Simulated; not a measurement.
Results of a calculation; reference values are marked as such.
All-electron atom: No II in [Rn] 5f14 7s1.

Level of theory: Dirac Kohn-Sham, AM05, spin-unpolarised, spherical densities, finite nucleus; Fermi nuclear charge, rms radius 5.9 fm (estimated from 0.836 A^(1/3) + 0.57 fm) (a radial shooting solver on a logarithmic mesh with Libxc functionals).

Energy parts (eV):
total: -999821.40
kinetic: 1305375.54
electron-nucleus: -2656858.89
Hartree: 367071.89
exchange-correlation: -15409.94

Orbitals (lengths in bohr, moments of r in powers of bohr; r(max) is where P^2 peaks; r(90%) holds 90 % of the orbital's charge):
[
 {"orbital": "1s1/2", "occ.": "2", "eigenvalue (eV)": "-149375.2", "r(90%)": "0.0218", "<r>": "0.01163", "r(max)": "0.006641"},
 {"orbital": "2s1/2", "occ.": "2", "eigenvalue (eV)": "-29065.05", "r(90%)": "0.0765", "<r>": "0.04787", "r(max)": "0.04116"},
 {"orbital": "2p1/2", "occ.": "2", "eigenvalue (eV)": "-28184.05", "r(90%)": "0.0654", "<r>": "0.03806", "r(max)": "0.02832"},
 {"orbital": "2p3/2", "occ.": "4", "eigenvalue (eV)": "-21705.64", "r(90%)": "0.0810", "<r>": "0.04975", "r(max)": "0.03865"},
 {"orbital": "3s1/2", "occ.": "2", "eigenvalue (eV)": "-7570.428", "r(90%)": "0.186", "<r>": "0.1254", "r(max)": "0.1170"},
 {"orbital": "3p1/2", "occ.": "2", "eigenvalue (eV)": "-7154.657", "r(90%)": "0.178", "<r>": "0.1169", "r(max)": "0.1074"},
 {"orbital": "3p3/2", "occ.": "4", "eigenvalue (eV)": "-5622.328", "r(90%)": "0.207", "<r>": "0.1378", "r(max)": "0.1277"},
 {"orbital": "3d3/2", "occ.": "4", "eigenvalue (eV)": "-4967.145", "r(90%)": "0.184", "<r>": "0.1180", "r(max)": "0.09729"},
 {"orbital": "3d5/2", "occ.": "6", "eigenvalue (eV)": "-4677.211", "r(90%)": "0.191", "<r>": "0.1240", "r(max)": "0.1025"},
 {"orbital": "4s1/2", "occ.": "2", "eigenvalue (eV)": "-2039.888", "r(90%)": "0.387", "<r>": "0.2702", "r(max)": "0.2593"},
 {"orbital": "4p1/2", "occ.": "2", "eigenvalue (eV)": "-1844.166", "r(90%)": "0.387", "<r>": "0.2666", "r(max)": "0.2541"},
 {"orbital": "4p3/2", "occ.": "4", "eigenvalue (eV)": "-1424.271", "r(90%)": "0.442", "<r>": "0.3062", "r(max)": "0.2922"},
 {"orbital": "4d3/2", "occ.": "4", "eigenvalue (eV)": "-1115.398", "r(90%)": "0.442", "<r>": "0.2992", "r(max)": "0.2785"},
 {"orbital": "4d5/2", "occ.": "6", "eigenvalue (eV)": "-1041.722", "r(90%)": "0.458", "<r>": "0.3104", "r(max)": "0.2889"},
 {"orbital": "4f5/2", "occ.": "6", "eigenvalue (eV)": "-634.2867", "r(90%)": "0.448", "<r>": "0.2921", "r(max)": "0.2399"},
 {"orbital": "4f7/2", "occ.": "8", "eigenvalue (eV)": "-613.5711", "r(90%)": "0.455", "<r>": "0.2974", "r(max)": "0.2443"},
 {"orbital": "5s1/2", "occ.": "2", "eigenvalue (eV)": "-476.1417", "r(90%)": "0.770", "<r>": "0.5461", "r(max)": "0.5248"},
 {"orbital": "5p1/2", "occ.": "2", "eigenvalue (eV)": "-393.8671", "r(90%)": "0.797", "<r>": "0.5608", "r(max)": "0.5339"},
 {"orbital": "5p3/2", "occ.": "4", "eigenvalue (eV)": "-282.7466", "r(90%)": "0.915", "<r>": "0.6439", "r(max)": "0.6094"},
 {"orbital": "5d3/2", "occ.": "4", "eigenvalue (eV)": "-162.4488", "r(90%)": "1.02", "<r>": "0.7007", "r(max)": "0.6422"},
 {"orbital": "5d5/2", "occ.": "6", "eigenvalue (eV)": "-146.1576", "r(90%)": "1.06", "<r>": "0.7290", "r(max)": "0.6656"},
 {"orbital": "6s1/2", "occ.": "2", "eigenvalue (eV)": "-70.4278", "r(90%)": "1.72", "<r>": "1.209", "r(max)": "1.099"},
 {"orbital": "6p1/2", "occ.": "2", "eigenvalue (eV)": "-45.8120", "r(90%)": "1.95", "<r>": "1.347", "r(max)": "1.188"},
 {"orbital": "6p3/2", "occ.": "4", "eigenvalue (eV)": "-29.2122", "r(90%)": "2.41", "<r>": "1.645", "r(max)": "1.418"},
 {"orbital": "5f5/2", "occ.": "6", "eigenvalue (eV)": "-13.9987", "r(90%)": "1.67", "<r>": "1.035", "r(max)": "0.7782"},
 {"orbital": "5f7/2", "occ.": "8", "eigenvalue (eV)": "-11.6577", "r(90%)": "1.75", "<r>": "1.080", "r(max)": "0.7957"},
 {"orbital": "7s1/2", "occ.": "1", "eigenvalue (eV)": "-9.7372", "r(90%)": "4.97", "<r>": "3.406", "r(max)": "2.935"},
 {"orbital": "6d3/2", "occ.": "0", "eigenvalue (eV)": "-6.4148", "r(90%)": "4.64", "<r>": "2.894", "r(max)": "2.096"},
 {"orbital": "7p1/2", "occ.": "0", "eigenvalue (eV)": "-6.0301", "r(90%)": "6.33", "<r>": "4.299", "r(max)": "3.665"},
 {"orbital": "6d5/2", "occ.": "0", "eigenvalue (eV)": "-5.7801", "r(90%)": "5.03", "<r>": "3.140", "r(max)": "2.278"},
 {"orbital": "7p3/2", "occ.": "0", "eigenvalue (eV)": "-4.8241", "r(90%)": "7.47", "<r>": "5.111", "r(max)": "4.421"}
]

The highest occupied level is 7s1/2 at -9.737 eV. Summed over all electrons, <r^2> = 65.08 bohr^2, which gives a Langevin (diamagnetic) susceptibility term of -51.5 x 10^-6 cm^3/mol. For comparison, the ionisation energy in NIST's Atomic Spectra Database is 12.93 eV (theoretical). In exact Kohn-Sham theory the highest level is minus the ionisation energy, but local and semilocal functionals leave it too shallow, through self-interaction and a potential that decays too fast; potentials with the right tail come closer.

Beside tabulated values, note that spin-unpolarised runs miss the spin-polarisation part of the exchange energy of open shells.

Cost: the calculation behind this took 0.25 s of wall time on one thread (processor not recorded).
